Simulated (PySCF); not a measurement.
Predicted microwave data (PBE0-D3(BJ)/def2-SVP geometry optimisation, gas phase in PySCF 2.14.0) for one isomer of C3H6FNSi:

| Item | Value |
| --- | --- |
| Rotational constants | A = 8327, B = 958.6, C = 877.7 MHz |
| Dipole components | \|μa\| = 0.08 D, \|μb\| = 0.15 D, \|μc\| = 0.04 D |
| Inertial defect | -12.11 u·Å² |
| κ | -0.98 |

Problem. Which structure is it? (One computed conformer of each.)
A. `[NH2:1][SiH2:2][C:3]#[C:4][CH2:5][F:6]` with H–N1–Si2–C3 69° and -69°
B. `[CH2:1]=[N:2]/[CH:3]=[CH:4]\[SiH2:5][F:6]` with C1–N2–C3–C4 180°, C3–C4–Si5–F6 180°
C. `[H]/[N:4]=[CH:3]\[C:2](=[CH2:1])[SiH2:5][F:6]` with C1–C2–C3–N4 -170°, C1–C2–Si5–F6 136°

Solution. A. It is N[SiH2]C#CCF, a near-prolate asymmetric top. The candidates at the same level (rigid rotor, commonest isotopes):

```json
{"SMILES": "N[SiH2]C#CCF", "A (MHz)": "8327", "B (MHz)": "958.6", "C (MHz)": "877.7", "μa (D)": "0.08", "μb (D)": "0.15", "μc (D)": "0.04", "Δ (u·Å²)": "-12.11", "point group": "–", "rotor": "near-prolate asymmetric top"}
{"SMILES": "[H]/N=C\\C(=C)[SiH2]F", "A (MHz)": "3554", "B (MHz)": "2534", "C (MHz)": "1595", "μa (D)": "0.12", "μb (D)": "3.40", "μc (D)": "0.38", "Δ (u·Å²)": "-24.76", "point group": "C1", "rotor": "asymmetric top"}
{"SMILES": "C=N/C=C\\[SiH2]F", "A (MHz)": "9419", "B (MHz)": "1356", "C (MHz)": "1203", "μa (D)": "3.73", "μb (D)": "0.81", "μc (D)": "0.00", "Δ (u·Å²)": "-6.13", "point group": "Cs", "rotor": "near-prolate asymmetric top"}
```

`C=N/C=C\[SiH2]F` has B 41 % too high; `[H]/N=C\C(=C)[SiH2]F` has B 164 % too high. No structure here is proved a minimum.

Timing: 3 timed runs behind this (PBE0-D3(BJ)/def2-SVP geometry optimisation; inputs of 12 atoms) took 23 to 78 s of wall time each, on one thread of Arm Neoverse V1 or Arm Neoverse V2. The hosts were shared, so the times are rough.
